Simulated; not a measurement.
Task: Successive ionisation energies (eV) of one element, from differences of total energies of ions in their ground configurations, starting at charge 0: 6.105, 12.049, 23.788, 39.114, 55.891, 73.887, 92.958, 115.48, 136.67, 140.70, 161.69, 186.78, 210.21, 242.33, 261.39, 277.16, 303.00, 329.49, 356.60, 403.36, 425.24, 574.29. Calculated with a radial shooting solver on a logarithmic mesh with Libxc functionals: Dirac Kohn-Sham, exchange-only PBE, spin-unpolarised, spherical densities, finite nucleus; open shells fill j = l - 1/2 first; Fermi nuclear charge, rms radius 5.85 fm (estimated from 0.836 A^(1/3) + 0.57 fm). Which element is it?

Result: Einsteinium (Z = 99). The first species listed is Es in [Rn] 5f11 7s2, the last Es21+ in [Xe] 4f14 5d10.

Cost: 23 timed runs behind this needed 0.16 to 3.6 s of wall time each (median 0.2 s), on one thread (processor not recorded).
